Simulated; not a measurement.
Reactions of C2H9BOSi (`BCC(O)[SiH3]`).

Program: an electronic-structure code. Geometries: PBE0-D4/def2-TZVP. ΔE: electronic, gas phase. CCSD(T)/CBS adds triple-zeta CCSD(T) − MP2 to the extrapolated MP2 energy (def2 sets, frozen cores). This one scheme is used for every species. Functionals use def2-TZVPP. For Br, Se outer-core shells are correlated without core-valence functions, which leaves a few kJ/mol of doubt a bond. Scalar relativity is left out up to krypton. Each species was taken in one conformer, which may not be the lowest. Close contacts that the SMILES don't draw, and that count in the energies: Br···B 2.28 Å in `BC(F)Br`.

```json
{"reaction": "`BCC(O)[SiH3]` + `CNBN` → `BNBNC` + `CC(O)[SiH3]`", "PBE-D4 (eV)": "-1.24", "ωB97X-V (eV)": "-1.22", "HF/CBS(def2) (eV)": "-1.23", "CCSD(T)/CBS(def2) (eV)": "-1.26"}
{"reaction": "`BCC(O)[SiH3]` + `S[SiH2]S` → `[SiH3]S[SiH2]S` + `BCCO`", "PBE-D4 (eV)": "-0.88", "ωB97X-V (eV)": "-0.86", "HF/CBS(def2) (eV)": "-0.90", "CCSD(T)/CBS(def2) (eV)": "-0.88"}
{"reaction": "`BCC(O)[SiH3]` + `CC(F)Br` → `CC(F)([SiH3])Br` + `BCCO`", "PBE-D4 (eV)": "0.00", "ωB97X-V (eV)": "0.00", "HF/CBS(def2) (eV)": "0.03", "CCSD(T)/CBS(def2) (eV)": "-0.02"}
{"reaction": "`BCC(O)[SiH3]` + `CO[SiH3]` → `BCO[SiH3]` + `CC(O)[SiH3]`", "PBE-D4 (eV)": "-0.02", "ωB97X-V (eV)": "-0.01", "HF/CBS(def2) (eV)": "-0.03", "CCSD(T)/CBS(def2) (eV)": "0.00"}
{"reaction": "`BCC(O)[SiH3]` + `OB(O)O` → `OB(O)O[SiH3]` + `BCCO`", "PBE-D4 (eV)": "-0.97", "ωB97X-V (eV)": "-1.13", "HF/CBS(def2) (eV)": "-1.43", "CCSD(T)/CBS(def2) (eV)": "-1.13"}
{"reaction": "`BCC(O)[SiH3]` + `F[SiH2][SeH]` → `B[Se][SiH2]F` + `CC(O)[SiH3]`", "PBE-D4 (eV)": "-0.90", "ωB97X-V (eV)": "-0.83", "HF/CBS(def2) (eV)": "-0.81", "CCSD(T)/CBS(def2) (eV)": "-0.90"}
{"reaction": "`BCC(O)[SiH3]` + `C=C[SiH2]O` → `C=C[SiH2]O[SiH3]` + `BCCO`", "PBE-D4 (eV)": "-1.14", "ωB97X-V (eV)": "-1.30", "HF/CBS(def2) (eV)": "-1.64", "CCSD(T)/CBS(def2) (eV)": "-1.31"}
{"reaction": "`BCC(O)[SiH3]` + `FCBr` → `BC(F)Br` + `CC(O)[SiH3]`", "PBE-D4 (eV)": "-0.39", "ωB97X-V (eV)": "-0.20", "HF/CBS(def2) (eV)": "0.00", "CCSD(T)/CBS(def2) (eV)": "-0.26"}
{"reaction": "`BCC(O)[SiH3]` + `N=CCl` → `[SiH3]/N=C/Cl` + `BCCO`", "PBE-D4 (eV)": "-0.64", "ωB97X-V (eV)": "-0.68", "HF/CBS(def2) (eV)": "-0.88", "CCSD(T)/CBS(def2) (eV)": "-0.68"}
{"reaction": "`BCC(O)[SiH3]` + `N=C(O)Cl` → `BOC(=N)Cl` + `CC(O)[SiH3]`", "PBE-D4 (eV)": "-0.96", "ωB97X-V (eV)": "-1.03", "HF/CBS(def2) (eV)": "-1.14", "CCSD(T)/CBS(def2) (eV)": "-1.05"}
```

Largest T1 diagnostic: 0.014, for `BOC(=N)Cl`.

Wall-clock times of runs on species here (5 to 14 atoms): PBE-D4/def2-TZVPP single point (23 runs), 0.8 to 5.5 s each on 2 to 4 threads; PBE0-D4/def2-TZVPP single point (23 runs), 0.85 to 8 s each on 2 to 4 threads; wB97X-V/def2-TZVPP single point (23 runs), 2.3 to 18 s each on 2 to 4 threads; PBE0-D4/def2-TZVP relaxation (23 runs), 6.5 s to 1.7 min each on 2 to 4 threads, plus one NVIDIA H100 GPU for one of the runs; CCSD(T)/def2-TZVPP single point (23 runs), 3.5 s to 5.7 min each on 2 to 4 threads, plus one NVIDIA H100 GPU for 2 of the runs; PBE0-D4/def2-TZVP vibrational analysis (18 runs), 14 s to 4 min each on 2 to 4 threads. They ran on various AMD EPYC, Arm Neoverse and Intel Xeon processors (where recorded). Some hosts and some GPUs were shared, and the program was a development build.
